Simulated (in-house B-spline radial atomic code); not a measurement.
How G0W0 and RPA depend on the start: the francium ion Fr⁸⁺

Configuration [Xe] 4f14 5d10 6s1, highest spin. Computed with a B-spline radial code for spherical atoms: all electrons, scalar-relativistic (spin-free one-electron X2C), finite nucleus, each spin shell either full or empty, empty states to l = 9 with an (l + 1/2)⁻⁴ tail; G0W0 by contour deformation at full frequency.

Without the two-electron picture change, the correlation of inner shells comes somewhat too large for so heavy an element.

```csv
start,mean-field 6s up (eV),G0W0 (eV),QP weight,RPA correlation (Eh)
Hartree-Fock,-120.83,-123.14,0.984,-6.8951
LDA VWN5,-117.47,-123.64,0.977,-7.2941
PBE,-116.87,-123.56,0.977,-7.288
PBE0,-118.11,-123.43,0.979,-7.1826
r2SCAN,-116.82,-123.49,0.978,-7.2164
HSE06,-117.69,-123.45,0.979,-7.1881
B3LYP (VWN-RPA),-118.17,-123.52,0.979,-7.2049
SCAN,-116.92,-123.44,0.978,-7.2185
TPSS,-116.44,-123.54,0.977,-7.2713
BHandHLYP,-119.45,-123.37,0.981,-7.0833
CAM-B3LYP,-119.96,-123.47,0.980,-7.1744
LC-wPBE,-121.26,?,?,?
wB97X,-120.27,-123.30,0.981,-7.1639
PBEsol,-116.97,-123.58,0.977,-7.2905
BLYP,-117.01,?,?,?
r2SCAN0,-118.18,-123.39,0.980,-7.1333
LDA exchange-only,-116.04,-123.72,0.977,-7.2935
```

What G0W0 level, weight and RPA correlation energy follow from the BLYP start?

G0W0 level -123.63 eV, weight 0.977, RPA correlation -7.2895 hartree.

What G0W0 level, weight and RPA correlation energy follow from the LC-wPBE start?

G0W0 level -123.40 eV, weight 0.981, RPA correlation -7.1954 hartree.

How much of the dependence on the start does G0W0 remove?

The mean-field levels span 5.21 eV and the G0W0 levels 0.581 eV. Against 120 ± 2.2 eV (NIST, tabulated theory) the G0W0 removal energies are off by +3.14 to +3.72 eV, with spin-orbit coupling, Breit and QED terms left out.

Timing: 13 timed runs behind this took 4.8 to 6.9 s of wall time each (median 5.9 s), on one thread (processor not recorded).
